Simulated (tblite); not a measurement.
`C=C=C[C](O)CCC` [radical] (doublet state). Computed geometry: GFN2-xTB, gas phase. This method treats the open shell by occupation alone, without spin polarisation.

```
atom  x, y, z in Å
C1     2.5827    1.2977   -0.9097
C2     2.1704    0.2075   -0.3576
C3     1.7611   -0.9259    0.2330
C4     0.4631   -1.4123    0.2109
O5     0.1156   -2.5691    0.8541
C6    -0.6673   -0.7077   -0.4581
C7    -1.2358    0.4204    0.4178
C8    -2.3716    1.1522   -0.2837
H9     2.9461    1.3338   -1.9304
H10    2.5939    2.2486   -0.3889
H11    2.5151   -1.5030    0.7618
H12    0.8866   -2.9468    1.2937
H13   -0.3177   -0.2785   -1.3997
H14   -1.4559   -1.4329   -0.6643
H15   -0.4326    1.1221    0.6512
H16   -1.5962   -0.0052    1.3561
H17   -3.1822    0.4659   -0.5184
H18   -2.7641    1.9433    0.3512
H19   -2.0210    1.5991   -1.2113
```

Problem. What is the longest distance between nuclei?

Solution. H9···H17, 6.35 Å; the next longest distance is 6.32 Å.

Problem. Work out the bond lengths C1–H9, C3–H11, C8–H17, C8–H18 in Å.

Solution. For C1–H9 the difference vector is (0.3634, 0.0361, -1.0207) Å, of length 1.0841 Å. C1–H9 1.084; C3–H11 1.087; C8–H17 1.088; C8–H18 1.088 Å.

Problem. How far are the heavy atoms from their best plane (unweighted least squares)?

Solution. 0.299 Å rms; C1 0.08, C2 0.05, C3 0.20, C4 0.11, O5 0.10, C6 0.62, C7 0.51, C8 0.04 Å (magnitudes).

Problem. What are the angles C2–C3–C4, O5–C4–C6, H13–C6–H14, C4–C6–C7, C4–C6–H14, C6–C7–H16, H15–C7–H16, C7–C8–H17?

Solution. From the scalar product of the two bond vectors; for C2–C3–C4 it is -1.0695 Å² over 1.3420 × 1.3863 Å², cos θ = -0.5749. C2–C3–C4 125.1°; O5–C4–C6 114.7°; H13–C6–H14 109.2°; C4–C6–C7 111.8°; C4–C6–H14 108.6°; C6–C7–H16 109.0°; H15–C7–H16 108.0°; C7–C8–H17 110.6°.

Problem. Where is the centre of mass (commonest isotopes), and what is the radius of gyration?

Solution. Mass 111.081 u; centre at (0.283, -0.343, -0.016) Å; Rg = √(Σ m r²/M) = 2.226 Å. As Ia + Ib + Ic = 2 Σ m r², the three principal moments sum to 1101.2 u·Å².

Problem. Give the dihedral angles O5–C4–C6–H13, H13–C6–C7–H16, O5–C4–C6–C7, C6–C4–O5–H12, C2–C3–C4–O5, H11–C3–C4–O5.

Solution. O5–C4–C6–H13 -143° (anticlinal); H13–C6–C7–H16 179° (antiperiplanar); O5–C4–C6–C7 97° (anticlinal); C6–C4–O5–H12 -178° (antiperiplanar); C2–C3–C4–O5 -179° (antiperiplanar); H11–C3–C4–O5 1° (synperiplanar). Dihedral signs follow IUPAC: positive where, seen along the central bond, the front bond turns clockwise onto the rear one.

Problem. How far apart are these pairs, which share no bond: C1···H19, C2···C6, C4···H11, C4···H12, C6···H10, H10···H19, H17···H19?

Solution. C1···H19 4.623 Å (7 bonds apart); C2···C6 2.983 Å (3 bonds apart); C4···H11 2.127 Å (2 bonds apart); C4···H12 1.925 Å (2 bonds apart); C6···H10 4.402 Å (5 bonds apart); H10···H19 4.732 Å (8 bonds apart); H17···H19 1.764 Å (2 bonds apart).

Its GFN2-xTB frequencies are all real (lowest 35 cm⁻¹). 3 starts were optimised and ended at 0.00, 0.14 and 0.63 kcal/mol (GFN2-xTB); the lowest of these is shown.

The run took 1.3 s on one thread, Arm Neoverse V1 (aarch64), no GPU, on a shared host. That covers the optimisation of the geometry.

One conformer stands for the species.
